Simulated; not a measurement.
Mulliken charges of CH3BO3, SMILES `O=CB(O)O` from B3LYP/def2-TZVPP (PBE0-D4/def2-TZVP geometry).

```csv
atom,x (Å),y (Å),z (Å),charge (e)
O1,-0.732,0.485,1.821,-0.279
C2,0.129,0.689,0.993,0.086
B3,0.106,-0.151,-0.375,0.266
O4,1.060,0.065,-1.308,-0.295
O5,-0.886,-1.056,-0.536,-0.287
H6,0.913,1.450,1.196,0.086
H7,0.960,-0.486,-2.090,0.207
H8,-1.457,-1.053,0.243,0.215
```

Q: By hand: the dipole of these point charges (1 e Å = 4.8032 D).

A: Σ q r = (0.149, -0.035, -0.260) e Å, of length 0.302 e Å = 1.45 D.

Q: How does the dipole of the full density compare? (Best estimate.)

A: Computed: (0.127, -0.082, -0.308) e Å, 1.65 D; the point charges give 0.88 times that, at 10° from its direction.

Point charges leave out the atoms' own dipoles, such as those of lone pairs, and Mulliken's split depends on the basis, so the close match here is no proof of good charges.

B3LYP here is the variant with VWN-RPA as its local correlation; programs differ in this.

Wall times of runs on this molecule (8 atoms): PBE0-D4/def2-TZVPP single point, 1.8 s; PBE0-D4/def2-TZVP relaxation, 15 s; PBE0-D4/def2-TZVP vibrational analysis, 63 s. They ran on 2 threads of Intel Xeon 6975P-C. The hosts were shared with other jobs. The program was a development build.
